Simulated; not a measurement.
All-electron atom: Pa in [Rn] 5f2 6d1 7s2 (the NIST ground configuration).

All-electron calculation, scalar-relativistic Kohn-Sham, PW91, spin-unpolarised, spherical densities, finite nucleus; Fermi nuclear charge, rms radius 5.6995 fm. Program: a radial shooting solver on a logarithmic mesh with Libxc functionals.

Energy parts (eV):
part                       energy
total                  -739954.06
kinetic                 865257.25
electron-nucleus      -1868651.40
Hartree                 276084.80
exchange-correlation    -12644.72

Orbitals (lengths in bohr, moments of r in powers of bohr; r(max) is where P^2 peaks):
orbital	occ.	eigenvalue (eV)	<r^4>	r(max)	<r^2>
1s	2	-112896.6	2.077e-07	0.008291	0.0002701
2s	2	-21023.32	0.00002860	0.04913	0.004041
2p	6	-17543.65	0.00002573	0.04184	0.003591
3s	2	-5287.742	0.001010	0.1390	0.02588
3p	6	-4318.430	0.001194	0.1414	0.02762
3d	10	-3460.005	0.0009207	0.1155	0.02299
4s	2	-1337.073	0.02056	0.3097	0.1199
4p	6	-1020.092	0.02840	0.3304	0.1395
4d	10	-695.1990	0.03591	0.3337	0.1526
4f	14	-349.0438	0.04252	0.2907	0.1539
5s	2	-294.3135	0.3793	0.6463	0.5200
5p	6	-197.0012	0.6260	0.7178	0.6616
5d	10	-93.1680	1.323	0.8150	0.9336
6s	2	-45.6531	9.308	1.383	2.545
6p	6	-22.4473	23.04	1.652	3.912
7s	2	-4.1983	580.3	3.554	19.31
6d	1	-2.4111	355.9	2.470	13.36
5f	2	-2.3986	32.49	1.112	3.371
7p	0	-1.2039	3176	5.018	44.09

The highest occupied level is 5f at -2.399 eV. Summed over all electrons, <r^2> = 106.9 bohr^2, which gives a Langevin (diamagnetic) susceptibility term of -84.6 x 10^-6 cm^3/mol.

Cost: the run behind this took 0.22 s on one thread (processor not recorded).
